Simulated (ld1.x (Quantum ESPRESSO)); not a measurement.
## Pseudopotential generation for Hg (Z = 80): ultrasoft, LDA (PZ), fully relativistic.

| Item | Value |
| --- | --- |
| Element | Hg (Z = 80) |
| Generator | ld1.x (Quantum ESPRESSO) 7.5 |
| Type | ultrasoft |
| Functional | LDA (PZ) |
| Relativity | fully relativistic |
| Frozen core | [Kr] 4d10 |
| Valence charge | 34 |
| Reference configuration | 4f14 5s2 5p6 5d10 6s1 6p0 (charge +1) |
| Partial waves | 5s (bound): rcut 1.40, rcutus 1.55 bohr; 6s (bound): rcut 1.40, rcutus 1.55 bohr; 5p (bound): rcut 1.60, rcutus 1.70 bohr; 6p (bound, empty): rcut 1.60, rcutus 1.70 bohr; 5d (bound): rcut 1.60, rcutus 2.00 bohr; 5d channel at 3.5 Ry: rcut 1.60, rcutus 2.00 bohr; 4f (bound): rcut 0.35, rcutus 0.50 bohr; 4f channel at -6.9 Ry: rcut 0.35, rcutus 0.50 bohr |
| Local potential | all-electron potential smoothed inside 2.00 bohr (lloc = -1) |
| Core correction | none |
| Augmentation charge | PSQ, inside the norm-conserving radii |

Open shells are filled in proportion to 2j + 1 (rel_dist='average').

All-electron outer shells of the reference configuration (LDA (PZ), scalar-relativistic, ld1.x):

```
shell  level (eV)  outermost node (bohr)  outermost maximum (bohr)
   4p     -585.27                   0.22                      0.39
   4d     -357.80                   0.20                      0.40
   5s     -127.69                   0.47                      0.82
   4f     -105.45                      –                      0.37
   5p      -75.92                   0.51                      0.93
   5d      -19.10                   0.55                      1.17
   6s      -15.11                   1.08                      2.13
   6p       -7.68                   1.27                      2.84
```

Task: Does the generator finish with these settings?

Result: No. ld1.x (Quantum ESPRESSO) 7.5 stopped with "compute_chi: chi too large beyond r_c": the function χ = (ε − T − V_loc)φ does not vanish beyond the cutoff radius.

The run behind this lasted 0.16 s of wall time on one thread (processor not recorded).
